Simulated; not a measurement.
Program: an electronic-structure code. Geometries: PBE0-D4/def2-TZVP. ΔE: electronic, gas phase. CBS: MP2 limit from def2 TZ/QZ plus the TZ coupled-cluster correction, frozen cores. Double bonds are as drawn, so ΔE can hold a change between cis and trans. DFT in def2-TZVPP. B3LYP here is the variant with VWN-RPA as its local correlation; programs differ in this. One conformer a species, not always the lowest.

`FC(F)[SiH2][SiH3]` + `C/C=C/N` → `C/C([SiH3])=C\N` + `FC(F)[SiH3]`  (formal exchange of groups at the Si–Si bond)

```
             level  ΔE (eV)
            PBE-D4     0.02
              PBE0     0.02
             B3LYP    -0.03
SCS-MP2/def2-QZVPP    -0.16
```

Problem. What does CCSD(T)/CBS give? (An estimate is asked.)

Solution. Computed: -0.08 eV. The listed levels differ from it by 0.10, 0.10, 0.05, -0.08 eV.

Largest T1 diagnostic among the species: 0.013.

The D4 term adds −0.05 eV with B3LYP and −0.02 eV with PBE0; it sums over pairs of atoms, weighted by their polarisabilities, and B3LYP, whose exchange is more repulsive, gets the larger term.

CCSD(T)/CBS has its own doubt, a few kJ/mol and more with outer-core shells, so smaller differences from it don't rank the levels.

Wall times of runs on species here (8 to 14 atoms): PBE-D4/def2-TZVPP single point (4 runs), 1.9 to 2.9 s each; CCSD(T)/def2-TZVPP single point (4 runs), 49 s to 3.6 min each. They ran on 2 to 4 threads of various AMD EPYC and Arm Neoverse processors. The hosts were shared, so the times are rough. The program was a development build.
